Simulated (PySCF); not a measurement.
# TDDFT excited states: C8H21InTe

In(TeMe2)Et3, C8H21InTe.
SMILES: `C[CH2][In]([CH2]C)([CH2]C)<-[Te](C)C`

Method used: TDDFT B3LYP/def2-SVPD, vertical, gas phase, core orbitals frozen in the response, def2 core potentials past Kr (PySCF). Isolated species at its PBE0-D3(BJ)/def2-SVP geometry (one conformer only). Spin–orbit coupling is left out.

```csv
state,E (eV),ν̃ (cm⁻¹),f,|μ| (D),"main configurations (H = HOMO, L = LUMO)"
S1,3.93,31730,0.0012,0.28,H→L (99%)
S2,3.96,31930,0.0021,0.37,H-1→L (100%)
S3,4.13,33300,0.0002,0.11,H-2→L (98%)
S4,4.60,37120,0.012,0.82,H→L+1 (96%)
S5,4.64,37440,0.0013,0.27,H-1→L+1 (95%)
S6,4.92,39650,0.0092,0.70,H→L+3 (95%)
S7,4.99,40260,0.012,0.78,"H-1→L+3 (82%), H-1→L+2 (10%)"
S8,5.03,40600,0.019,1.01,H→L+2 (83%)
S9,5.05,40760,0.013,0.82,H-1→L+2 (83%)
S10,5.08,40950,0.017,0.95,H-2→L+1 (89%)
```

Triplets, Tamm–Dancoff:

```csv
state,E (eV),λ (nm),"main configurations (H = HOMO, L = LUMO)"
T1,3.73,332.8,H-2→L (90%)
T2,3.93,315.9,"H-1→L (85%), H→L (14%)"
T3,3.93,315.5,"H→L (78%), H-1→L (14%)"
T4,4.43,279.9,"H-2→L+1 (54%), H→L+1 (37%)"
```

The lowest singlet comes at 315 nm (380 kJ/mol) in the ultraviolet; it is very weak; its leading configuration is HOMO→LUMO (99%). The most intense listed level is S8 at 5.03 eV (246 nm, f = 0.019), 1.10 eV above S1. Löwdin shares by element: HOMO carbon 55% or more, indium 17% (atoms not listed hold the other 29%); LUMO tellurium 53%, carbon 25% or more (atoms not listed hold the other 23%). The listed states span 1.14 eV, and the widest gap between neighbours is 0.47 eV (S3 to S4). Weighted by f, the mean energy of these states is 4.92 eV. Orbital energies (eV): HOMO-3 -8.60, HOMO-2 -6.39, HOMO-1 -5.90, HOMO -5.85, LUMO -1.23, LUMO+1 -0.59, LUMO+2 -0.21. The window holds the lowest 10 singlets.

Cost: the TDDFT B3LYP/def2-SVPD run behind this (31 atoms in its input) took 91 s on 2 threads of AMD EPYC 9R45, with a peak memory of 3.1 GiB. The host was shared with other jobs, which can slow a run.
